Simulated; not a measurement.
Program: an electronic-structure code. Geometries: PBE0-D4/def2-TZVP. ΔE: electronic, gas phase. CBS: MP2 limit from def2 TZ/QZ plus the TZ coupled-cluster correction, frozen cores. DFT in def2-TZVPP. B3LYP here is the variant with VWN-RPA as its local correlation; programs differ in this. Each species was taken in one conformer, which may not be the lowest.

Reaction (formal exchange of groups at the Al–O bond): `C[CH2][Al]([SH])[O]C` + `C=C1C=C1O` → `C[CH2][Al]([OH])[SH]` + `C=C1C=C1OC`

| level | ΔE (kJ/mol) | difference from CCSD(T)/CBS |
| --- | --- | --- |
| PBE-D4 | -13.3 | 4.3 |
| r2SCAN-D4 | -15.5 | 2.1 |
| ωB97X-V | -14.8 | 2.8 |
| ωB97M-V | -14.7 | 2.9 |
| B2PLYP | -15.9 | 1.7 |
| r2SCAN | -15.3 | 2.3 |
| B3LYP | -13.6 | 4.0 |
| MP2/def2-TZVPP | -19.2 | -1.6 |
| CCSD(T)/def2-TZVPP | -17.3 | 0.3 |
| SCS-MP2/def2-QZVPP | -18.2 | -0.6 |
| CCSD(T)/CBS | -17.6 | 0 |

Largest T1 diagnostic among the species: 0.013.

In def2-TZVPP, CCSD(T) changes the Hartree–Fock value by −3.5 kJ/mol (the triples alone add −1.1 kJ/mol) and MP2 changes it by −5.4 kJ/mol.

CCSD(T)/CBS has its own doubt, a few kJ/mol and more with outer-core shells, so smaller differences from it don't rank the levels.

Wall-clock times of runs on species here: PBE0-D4/def2-TZVP vibrational analysis (2 runs), 91 s to 1.9 min each. They ran on 2 threads of AMD EPYC 7R13 or Arm Neoverse V2, plus one NVIDIA H100 GPU for one of the runs. Shared hosts and GPUs; development build.
